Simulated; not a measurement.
Cost and result up the ladder for Cu(NCMe)H (C2H4CuN) (8 atoms). Total charge 0; singlet. Geometry: PBE0-D4/def2-SVP.

Cartesian coordinates in Å:
```
C 0.213 0.045 -0.065
C 1.568 0.361 -0.463
Cu -2.629 -0.606 0.775
N -0.869 -0.206 0.253
H 2.130 0.755 0.397
H 1.559 1.118 -1.261
H 2.072 -0.543 -0.834
H -4.043 -0.923 1.196
```

The program on 2 threads of Arm Neoverse N1 on a shared host. Times are rough, and most runs start from the orbitals of an earlier one. r2SCAN0-D4/def2-TZVP serves as the yardstick here, not as an exact answer. Differences are given only for rows in sets of like size (and for xTB, whose basis is part of the method), since another set adds its own error. Binding counts from free atoms at the same level (C triplet, Cu doublet, N quartet, H doublet; other spins of the atoms weren't run), without zero-point energy or a counterpoise term.

Correlated methods freeze 12 core orbitals. No other spin state of charge 0 was run.

Correlated methods converge slowly with the basis.

```tsv
level	functions	wall time
PBE-D4/def2-SVP	93	2.1 s
PBE0-D4/def2-SVP	93	2.9 s
revPBE-D4/def2-TZVP	162	3.8 s
PBE-D4/def2-TZVP (with forces)	162	4.7 s
PBE0-D4/def2-TZVP	162	5.5 s
r2SCAN-D4/def2-TZVP	162	8 s
r2SCAN0-D4/def2-TZVP	162	9 s
CCSD(T)/def2-TZVP	162	75 s
```

Q: Estimate what each level gives for the binding energy per atom (eV).

A: 
| level | binding energy per atom (eV) | difference from r2SCAN0-D4/def2-TZVP (eV) | remarks |
| --- | --- | --- | --- |
| PBE-D4/def2-SVP | 4.05 | – | – |
| PBE0-D4/def2-SVP | 3.89 | – | – |
| revPBE-D4/def2-TZVP | 3.87 | 0.12 | – |
| PBE-D4/def2-TZVP (with forces) | 3.98 | 0.23 | – |
| PBE0-D4/def2-TZVP | 3.83 | 0.09 | – |
| r2SCAN-D4/def2-TZVP | 3.86 | 0.12 | – |
| r2SCAN0-D4/def2-TZVP | 3.74 | 0.00 | – |
| CCSD(T)/def2-TZVP | 3.69 | -0.05 | test for broken spin undecided |
